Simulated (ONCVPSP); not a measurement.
## Pseudopotential generation for Ni (Z = 28): ONCV, PBE, scalar-relativistic.

Input for ONCVPSP 4.0.1:

```
# ATOM AND REFERENCE CONFIGURATION
# atsym  z   nc   nv     iexc    psfile
  Ni 28.00    5    2        4      upf
#
#   n    l    f
    1    0    2.00
    2    0    2.00
    2    1    6.00
    3    0    2.00
    3    1    6.00
    3    2    8.00
    4    0    2.00
#
# PSEUDOPOTENTIAL AND OPTIMIZATION
# lmax
    2
#
#   l,   rc,      ep,       ncon, nbas, qcut
    0    2.30    0.00    4    7    2.80
    1    1.95    0.03    5    9    4.90
    2    1.65    0.00    4    8    8.80
#
# LOCAL POTENTIAL
# lloc, lpopt,  rc(5),   dvloc0
    4    5    1.60    0.00
#
# VANDERBILT-KLEINMAN-BYLANDER PROJECTORs
# l, nproj, debl
    0    2    2.00
    1    1    1.40
    2    2    0.80
#
# MODEL CORE CHARGE
# icmod, fcfact, rcfact
    3    5.50    1.50
#
# LOG DERIVATIVE ANALYSIS
# epsh1, epsh2, depsh
   -2.00    5.00    0.02
#
# OUTPUT GRID
# rlmax, drl
    6.00    0.01
#
# TEST CONFIGURATIONS
# ncnf
    4
# nvcnf
#   n    l    f
    2
    3    2    8.00
    4    0    1.00
#
    2
    3    2    8.00
    4    0    0.00
#
    2
    3    2    7.00
    4    0    0.00
#
    3
    3    2    7.00
    4    0    2.00
    4    1    1.00
#
```

Command:

```bash
oncvpsp.x < Ni.dat > Ni.out
```

The program printed (shortened: citation, most of the input echo, consistency checks and plot data are left out):

```
ONCVPSP  (Optimized Norm-Conservinng Vanderbilt PSeudopotential)
scalar-relativistic version 4.0.1

#   n    l    f        energy (Ha)
    1    0    2.00    -3.0179302E+02
    2    0    2.00    -3.6081658E+01
    2    1    6.00    -3.1041524E+01
    3    0    2.00    -4.0813551E+00
    3    1    6.00    -2.6234603E+00
    3    2    8.00    -3.2611809E-01
    4    0    2.00    -2.0737762E-01

Reference configufation results
  iterations    31
  all-electron total energy (Ha)   -1.52053716D+03

Begin loop to  construct optimized pseudo wave functions
and semi-local pseudopoentials for all angular momenta

   Wellstate for l =  0  n =  6
     eigenvalue =   1.7926
     asymptotic potential =   2.2926
     half-point radius =  4.4135

Calculating optimized projector #   1

 for l=   0

    Fraction of norm inside rc  0.370893
    Optimizing pswf for qcut=   2.80 a_B^-1,  ecut=   3.93 Ha
    Residual kinetic energy error=  2.24D-03 Ha

    Energy error per electron        Cutoff
         Ha          eV             Ha
         0.01000     0.27211        2.56
         0.00100     0.02721        6.33
         0.00010     0.00272       19.82
         0.00001     0.00027       24.03

Calculating optimized projector #   2

 for l=   0

    Fraction of norm inside rc  0.136388
    Optimizing pswf for qcut=   2.80 a_B^-1,  ecut=   3.93 Ha
    Residual kinetic energy error=  5.72D-02 Ha

    Energy error per electron        Cutoff
         Ha          eV             Ha
         0.01000     0.27211        5.43
         0.00100     0.02721       18.01
         0.00010     0.00272       27.09
         0.00001     0.00027       31.50

   Wellstate for l =  1  n =  4
     eigenvalue =   0.0300
     asymptotic potential =   0.5300
     half-point radius =  5.2768

Calculating optimized projector #   1

 for l=   1

    Fraction of norm inside rc  0.139840
    Optimizing pswf for qcut=   4.90 a_B^-1,  ecut=  12.00 Ha
    Residual kinetic energy error=  5.21D-04 Ha

    Energy error per electron        Cutoff
         Ha          eV             Ha
         0.01000     0.27211        1.10
         0.00100     0.02721        9.41
         0.00010     0.00272       55.14
         0.00001     0.00027       68.07

   Wellstate for l =  2  n =  4
     eigenvalue =   0.4739
     asymptotic potential =   0.9739
     half-point radius =  4.5192

Calculating optimized projector #   1

 for l=   2

    Fraction of norm inside rc  0.874242
    Optimizing pswf for qcut=   8.80 a_B^-1,  ecut=  38.73 Ha
    Residual kinetic energy error=  5.78D-05 Ha

    Energy error per electron        Cutoff
         Ha          eV             Ha
         0.01000     0.27211       28.98
         0.00100     0.02721       33.66
         0.00010     0.00272       38.36
         0.00001     0.00027       83.26

Calculating optimized projector #   2

 for l=   2

    Fraction of norm inside rc  0.072564
    Optimizing pswf for qcut=   8.80 a_B^-1,  ecut=  38.73 Ha
    Residual kinetic energy error=  3.86D-05 Ha

    Energy error per electron        Cutoff
         Ha          eV             Ha
         0.01000     0.27211       26.07
         0.00100     0.02721       32.31
         0.00010     0.00272       37.10
         0.00001     0.00027       52.05

Construct Vanderbilt / Kleinmman-Bylander projectors

B matrix Hermiticity error, ll=   0
   1   2   -8.0501E-05

  Orthonormal projector coefficients  5.5027E+00  9.0992E-01

B matrix Hermiticity error, ll=   2
   1   2    7.1367E-05

  Orthonormal projector coefficients -8.9935E+00 -2.9190E+00

Model core correction analysis
  based on d2Exc/dn_idn_j

d2excae - all-electron derivatives

   -2.657990D-02   -6.554948D-03
   -6.553522D-03   -3.205955D-02

d2excps - pseudofunction derivatives with no core correction

   -4.296747D-02   -7.410802D-03
   -7.409008D-03   -3.271528D-02

rms 2nd derivative error    8.222634E-03

rmatch, rhocmatch    0.8128   15.2608

Teter function model core charge with specified parameters

d2excps - pseudofunction derivatives with core correction

   -2.577119D-02   -6.510667D-03
   -6.509057D-03   -3.194978D-02

rms 2nd derivative error    4.092659E-04

Pseudoatom total energy  -36.303677

Diagnostic tests using Vanderbilt-Kleinman-Bylander pseudopotentials
  1 or more projectors used as specified by nproj input data

   l    rcore       rmatch      e in        delta e   norm test  slope test

   0   2.3016541   2.3715373  -0.2073776  -0.0000007   1.0000148   1.0000300
   0   2.3016541   2.3715373   1.7926224   0.0000084   1.0002113   1.0002113

   1   1.9583692   2.0178295   0.0300000   0.0000029   1.0000008   1.0000008

   2   1.6563462   1.7066364  -0.3261181  -0.0000015   1.0001260   1.0001351
   2   1.6563462   1.7066364   0.4738819   0.0000040   1.0002004   1.0002004

 Testing for bound ghosts
   n   l    E NL Schr. Eq   E Basis Diag.   E Cutoff

   1   0       -0.207378       -0.203504     35.24

   2   1       -0.045054        0.009956     78.13

   3   2       -0.326120       -0.325452    125.78

 Testing for highly-localized positive-energy ghosts
       l    <radius>/rc     E Basis Diag.   E Cutoff

       0        0.726316        3.086278     35.24  WARNING - GHOST(+)

Test configuration 0

   n   l     f        eae           eps        diff
   1   0  2.0000 -301.79302479
   2   0  2.0000  -36.08165790
   2   1  6.0000  -31.04152425
   3   0  2.0000   -4.08135507
   3   1  6.0000   -2.62346029
   3   2  8.0000   -0.32611809   -0.32611961   -1.52D-06
   4   0  2.0000   -0.20737762   -0.20737828   -6.59D-07

    Total energies and differences
      AE_ref= -1.52053716D+03  AE_tst= -1.52053716D+03  dif=  0.00D+00
      PS_ref= -3.63036770D+01  PS_tst= -3.63036770D+01  dif= -7.69D-11
      PSP excitation error=  7.69D-11

Test configuration 1

   n   l     f        eae           eps        diff
   1   0  2.0000 -302.12970706
   2   0  2.0000  -36.41105929
   2   1  6.0000  -31.37153017
   3   0  2.0000   -4.41610021
   3   1  6.0000   -2.95872329
   3   2  8.0000   -0.65871516   -0.65893054   -2.15D-04
   4   0  1.0000   -0.48450941   -0.48434804    1.61D-04

    Total energies and differences
      AE_ref= -1.52053716D+03  AE_tst= -1.52019455D+03  dif=  3.43D-01
      PS_ref= -3.63036770D+01  PS_tst= -3.59610755D+01  dif=  3.43D-01
      PSP excitation error=  9.71D-06

Test configuration 2

   n   l     f        eae           eps        diff
   1   0  2.0000 -302.52322818
   2   0  2.0000  -36.79354193
   2   1  6.0000  -31.75492161
   3   0  2.0000   -4.80484065
   3   1  6.0000   -3.34774717
   3   2  8.0000   -1.04241554   -1.04348262   -1.07D-03

    Total energies and differences
      AE_ref= -1.52053716D+03  AE_tst= -1.51955692D+03  dif=  9.80D-01
      PS_ref= -3.63036770D+01  PS_tst= -3.53239368D+01  dif=  9.80D-01
      PSP excitation error=  5.02D-04

Test configuration 3

   n   l     f        eae           eps        diff
   1   0  2.0000 -303.27509033
   2   0  2.0000  -37.56643301
   2   1  6.0000  -32.52586860
   3   0  2.0000   -5.53382286
   3   1  6.0000   -4.06840434
   3   2  7.0000   -1.72953876   -1.73344028   -3.90D-03

    Total energies and differences
      AE_ref= -1.52053716D+03  AE_tst= -1.51818005D+03  dif=  2.36D+00
      PS_ref= -3.63036770D+01  PS_tst= -3.39442540D+01  dif=  2.36D+00
      PSP excitation error= -2.31D-03

Test configuration 4

   n   l     f        eae           eps        diff
   1   0  2.0000 -302.10576411
   2   0  2.0000  -36.42177835
   2   1  6.0000  -31.37902253
   3   0  2.0000   -4.38657161
   3   1  6.0000   -2.92183820
   3   2  7.0000   -0.59568835   -0.59526420    4.24D-04
   4   0  2.0000   -0.29677667   -0.29712288   -3.46D-04
   4   1  1.0000   -0.09620227   -0.09549984    7.02D-04

    Total energies and differences
      AE_ref= -1.52053716D+03  AE_tst= -1.52014964D+03  dif=  3.88D-01
      PS_ref= -3.63036770D+01  PS_tst= -3.59156361D+01  dif=  3.88D-01
      PSP excitation error= -5.17D-04
```

The run took about 4.6 s on one core of a shared server CPU.
